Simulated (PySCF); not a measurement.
Gas-phase reaction: 2 GaH(CH₃)₂ = 2 GaH₃ + C₄H₈ (1-butene)

Computed with PySCF and rigid-rotor harmonic-oscillator thermochemistry at 1 bar. S°(298 K) at PBE0/def2-TZVP differs from the NASA 1993 table for C₄H₈ (1-butene) (-15 J/mol/K); whether the harmonic model or the table's entry is off was not settled. † marks an energy on the PBE0/def2-TZVP geometry and frequencies; other levels use their own. MP2 freezes the core. All species are closed-shell singlets. Ga: all electrons, no relativistic terms. Methyl groups turn as free rotors in GaH(CH₃)₂. GaH(CH₃)₂, GaH₃: computed as isolated molecules; such fragments, hydroxides, amides, oligomers or adducts are transient or little studied in the gas. MP2 isn't extrapolated to the basis-set limit; its ΔH°(298 K) is 198.0 kJ in def2-SVP and 238.4 kJ in def2-TZVPP. The harmonic model lacks anharmonicity and excited electronic states, which grow with temperature; levels with a mode under 35 cm⁻¹ are left out. Internal rotation in C₄H₈ (1-butene) is treated as a harmonic vibration of one conformer, which makes the entropy rough.

ΔH° and ΔS° at 298 K: BLYP/def2-TZVP† 187 kJ, 90 J/K; M06-2X/def2-TZVP† 232 kJ, 90 J/K; MP2/def2-SVP† 198 kJ, 90 J/K; PBE/def2-SVP 197 kJ, 89 J/K; PBE/def2-TZVP† 213 kJ, 90 J/K; PBE0/def2-QZVP† 218 kJ, 90 J/K.

### Question
With the heat capacities included, give log10 K (1 bar) at 500, 600, 1000, 1600, 2500 K from BLYP/def2-TZVP†, M06-2X/def2-TZVP†, MP2/def2-SVP†, PBE/def2-SVP, PBE/def2-TZVP†, PBE0/def2-QZVP†.

### Answer
| T (K) | BLYP/def2-TZVP† | M06-2X/def2-TZVP† | MP2/def2-SVP† | PBE/def2-SVP | PBE/def2-TZVP† | PBE0/def2-QZVP† |
|---|---|---|---|---|---|---|
| 500 | -14.8 | -19.5 | -16.0 | -15.9 | -17.6 | -18.1 |
| 600 | -11.6 | -15.5 | -12.6 | -12.5 | -13.9 | -14.3 |
| 1000 | -5.1 | -7.5 | -5.7 | -5.7 | -6.5 | -6.8 |
| 1600 | -1.4 | -2.9 | -1.8 | -1.8 | -2.3 | -2.4 |
| 2500 | 0.9 | 0.0 | 0.7 | 0.6 | 0.3 | 0.2 |
